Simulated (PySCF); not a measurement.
**Eu(NC)3 at several levels of theory**

Computed with PySCF 2.14.0 (density fitting, no spin-orbit coupling) at the geometry relaxed with PBE0:

```xyz
7
Eu(NC)3 (singlet in the valence; each metal's 4f electrons, 6 of them, lie in its core potential, out of spins and levels)
Eu    0.0000    0.0000    0.0000
N     2.2361    0.0000    0.0000
C     3.4232   -0.0001    0.0000
N    -1.1180    1.9366    0.0000
C    -1.7115    2.9646    0.0000
N    -1.1181   -1.9365    0.0000
C    -1.7117   -2.9645    0.0000
```

| level | basis | state | HOMO (eV) | gap (eV) | charge on Eu1 (e) | population of f-type functions on Eu1 (polarisation alone where 4f lies in the core) | dipole about the centre of mass (D) | largest force component (eV/Å) |
| --- | --- | --- | --- | --- | --- | --- | --- | --- |
| PBE0 | Eu lcecp-1-SVP with ECP52, N def2-SVP, C def2-SVP | singlet | -8.72 | 5.22 | 1.40 | 0.07 | 0.00 | 0.00 |
| PBE0 | Eu lcecp-1-TZVP with ECP52, N def2-TZVP, C def2-TZVP | singlet | -8.86 | 5.37 | 1.80 | 0.07 | 0.00 | 0.92 |

In the lcecp rows the 4f levels are missing from HOMO and gap, and the state counts the valence alone.

Charges are Mulliken's, which hang on the basis. The relaxation used the grid (50, 194), these runs (75, 302) or, all-electron (x2c bases, spin-free X2C Hamiltonian), (99, 590).

A further run in the first row's basis gives HOMO (eV) -8.44, gap (eV) 4.62, charge on Eu1 (e) 1.31, population of f-type functions on Eu1 (polarisation alone where 4f lies in the core) 0.06, dipole about the centre of mass (D) 0.00, largest force component (eV/Å) 0.17. Which level was it?
A. B3LYP
B. wB97X

A. The others give HOMO -11.32 eV (wB97X).

In the first row's basis the gap widens with exact exchange: 4.6 to 5.2 eV for B3LYP, PBE0 (a fixed share); 9.9 eV for wB97X (rising or full at long range).

A frequency check found unstable modes (1, the lowest at -18 cm⁻¹), so the relaxed geometry is a saddle point, or these are noise. An lcecp potential fixes the number of 4f electrons, so in runs with it no electron can move into or out of that shell.

Run times: 4 timed runs behind this (inputs of 7 atoms) took 6.4 to 21 s of wall time each, on 2 threads of Arm Neoverse V1. The hosts were shared, so the times are rough.
